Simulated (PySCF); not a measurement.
A single-point calculation

[La(mal)]2+ (singlet). PySCF 2.14.0, RKS PBE0, La lcecp-1-TZVP with ECP46, O def2-TZVP, C def2-TZVP, H def2-TZVP; non-relativistic Hamiltonian with scalar-relativistic core potentials where named; density fitting; no spin-orbit coupling. Purpose: basis and core treatment f-in-core-III/TZVP.

```python
mol = gto.M(atom='''
La     0.00000    -0.00000    -0.66037
O      1.31554    -0.00000     1.06905
O     -1.31554     0.00000     1.06905
C      1.21980    -0.00000     2.36445
C     -1.21980     0.00000     2.36445
C     -0.00000    -0.00000     3.03736
H      2.17268    -0.00000     2.91630
H     -2.17268     0.00000     2.91630
H     -0.00000     0.00000     4.12964''',
    basis={'La': 'lcecp-1-TZVP', 'O': 'def2-TZVP', 'C': 'def2-TZVP', 'H': 'def2-TZVP'},
    ecp={'La': 'lcecp-1-TZVP'},
    charge=2, spin=0)
mf = dft.RKS(mol, xc='PBE0')
mf.grids.atom_grid = (75, 302)  # f atoms: unpruned, at least (60, 302)
mf = mf.density_fit()  # fitting sets: La AutoAux, O def2-universal-JKFIT, C def2-universal-JKFIT, H def2-universal-JKFIT
mf.conv_tol = 1e-08; mf.max_cycle = 55
mf.kernel(dm0)  # dm0: free metal ions and neutral atoms
mf.nuc_grad_method().kernel()
```

Run from Python with OMP_NUM_THREADS=2; the lines above give its settings. Where DIIS fails, smearing, a level shift and second-order steps follow.
It took 29 s on 2 threads of Arm Neoverse V1 (shared host).

**Question.** Where do the frontier levels lie, over both spins?

**Answer.** HOMO -16.42 eV, LUMO -11.98 eV. The large-core potential holds the 4f shell empty.

**Question.** What are the Mulliken charges and spins?

**Answer.** 
```json
{"atom": "La1", "charge (e)": "2.020", "spin (e)": "0.000"}
{"atom": "O2", "charge (e)": "-0.499", "spin (e)": "0.000"}
{"atom": "O3", "charge (e)": "-0.499", "spin (e)": "0.000"}
{"atom": "C4", "charge (e)": "0.256", "spin (e)": "0.000"}
{"atom": "C5", "charge (e)": "0.256", "spin (e)": "0.000"}
{"atom": "C6", "charge (e)": "-0.234", "spin (e)": "0.000"}
{"atom": "H7", "charge (e)": "0.233", "spin (e)": "0.000"}
{"atom": "H8", "charge (e)": "0.233", "spin (e)": "0.000"}
{"atom": "H9", "charge (e)": "0.233", "spin (e)": "0.000"}
```

**Question.** What forces act on the atoms (eV/Å)?

**Answer.** 
```
La   0.00  0.00  0.59
O   -0.03  0.00 -0.12
O    0.03  0.00 -0.12
C   -0.15  0.00  0.17
C    0.15  0.00  0.17
C    0.00  0.00  0.01
H   -0.29  0.00 -0.18
H    0.29  0.00 -0.18
H    0.00  0.00 -0.34
```
Forces carry noise of the integration grid, about 0.01 to 0.03 eV/Å.

The geometry was relaxed with PBE0 (La lcecp-1-SVP with ECP46, O def2-SVP, C def2-SVP, H def2-SVP).
